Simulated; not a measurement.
A set of 12 reactions (isomerisation), with CCSD(T)/CBS values in kJ/mol:

```json
{"reaction": "`BN([SiH3])[SiH2]F` → `N[SiH]([SiH3])BF`", "ΔE": "217.2"}
{"reaction": "`[OH][AlH]/[CH]=C/F` → `C=[C](F)[AlH][OH]`", "ΔE": "18.6"}
{"reaction": "`C=NC(F)[SiH2]N` → `C[C@@]1(F)N[Si@@H]1N`", "ΔE": "-48.9"}
{"reaction": "`CO[SiH2]S` → `C[SiH](O)S`", "ΔE": "-115.1"}
{"reaction": "`CSC=S` → `C1CSS1`", "ΔE": "5.1"}
{"reaction": "`BN([SiH3])[SiH2]F` → `B[SiH2]N[SiH2]F`", "ΔE": "149.8"}
{"reaction": "`FC1O[SiH2][SiH2]1` → `O=C[SiH](F)[SiH3]`", "ΔE": "-88.9"}
{"reaction": "`F[CH2][AlH][F]` → `[CH3][Al]([F])[F]`", "ΔE": "-322.7"}
{"reaction": "`[OH][AlH]/[CH]=C/F` → `C=C[O][AlH][F]`", "ΔE": "-170.8"}
{"reaction": "`[CH3][GeH]([F])[SiH2]F` → `[CH3][Ge]([F])([F])[SiH3]`", "ΔE": "36.4"}
{"reaction": "`C[As]1C[SiH2]1` → `[SiH3]C1C[AsH]1`", "ΔE": "32.6"}
{"reaction": "`[SiH3][CH]1[NH][GeH2]1` → `C=N[SiH2][GeH3]`", "ΔE": "-100.2"}
```

Gas-phase electronic energies from the program, PBE0-D4/def2-TZVP geometries. CCSD(T)/CBS adds triple-zeta CCSD(T) − MP2 to the extrapolated MP2 energy (def2 sets, frozen cores). This one scheme is used for every species. Double bonds are as drawn, so ΔE can hold a change between cis and trans. DFT in def2-TZVPP. For As, Ge outer-core shells are correlated without core-valence functions, which leaves a few kJ/mol of doubt a bond. Scalar relativity is left out up to krypton. Each species was taken in one conformer, which may not be the lowest.

**Question.** Give the mean, mean absolute and largest difference (level minus CCSD(T)/CBS, kJ/mol) for: PBE0-D4, ωB97X-V, B2PLYP, PBE0, MP2/def2-TZVPP, SCS-MP2/def2-TZVPP, CCSD/def2-TZVPP, CCSD(T)/def2-TZVPP, HF/def2-QZVPP, MP2/def2-QZVPP, SCS-MP2/def2-QZVPP, HF/CBS(def2), MP2/CBS(def2), CCSD/CBS(def2). (Estimate.)

**Answer.** Computed: 
```
             level  mean  mean absolute  largest
           PBE0-D4  -1.0            9.6    -32.3
           ωB97X-V  -0.2            7.1     16.0
            B2PLYP   1.0            5.5     16.7
              PBE0  -1.1            9.6    -34.4
    MP2/def2-TZVPP   1.1            5.7     15.5
SCS-MP2/def2-TZVPP   1.7            5.3     16.8
   CCSD/def2-TZVPP  -0.1            3.3    -12.8
CCSD(T)/def2-TZVPP   0.8            3.1      7.5
     HF/def2-QZVPP   0.3           16.6    -52.8
    MP2/def2-QZVPP   0.6            6.8     17.8
SCS-MP2/def2-QZVPP   1.1            4.6     18.7
      HF/CBS(def2)   0.2           16.7    -52.7
     MP2/CBS(def2)   0.4            7.3     17.2
    CCSD/CBS(def2)  -0.9            2.0     -5.6
```

The largest T1 diagnostic in the set is 0.016, for `CSC=S` (customary mark 0.02).

CCSD(T)/CBS is a level of theory with its own doubt, and the functionals carry their triple-zeta basis error, so these figures describe this set and don't rank the functionals.

Wall times of runs on species here (7 to 13 atoms): PBE0-D4/def2-TZVPP single point (22 runs), 1.6 to 5.5 s each on 2 to 4 threads, plus one NVIDIA H100 GPU for 2 of the runs; wB97X-V/def2-TZVPP single point (22 runs), 2.3 to 13 s each on 2 to 4 threads, plus one NVIDIA H100 GPU for 2 of the runs; CCSD(T)/def2-QZVPP single point, 14 s on one NVIDIA H100 GPU, with 2 threads; PBE0-D4/def2-TZVP relaxation (22 runs), 9 to 66 s each on 2 to 4 threads, plus one NVIDIA H100 GPU for 5 of the runs; CCSD(T)/def2-TZVPP single point (22 runs), 2 s to 3.6 min each on 2 to 4 threads, plus one NVIDIA H100 GPU for 5 of the runs; PBE0-D4/def2-TZVP vibrational analysis (11 runs), 42 s to 2.9 min each on 2 to 4 threads, plus one NVIDIA H100 GPU for one of the runs. They ran on various AMD EPYC, Arm Neoverse and Intel Xeon processors (where recorded). Some hosts and some GPUs were shared, so the times are rough. The program was a development build.
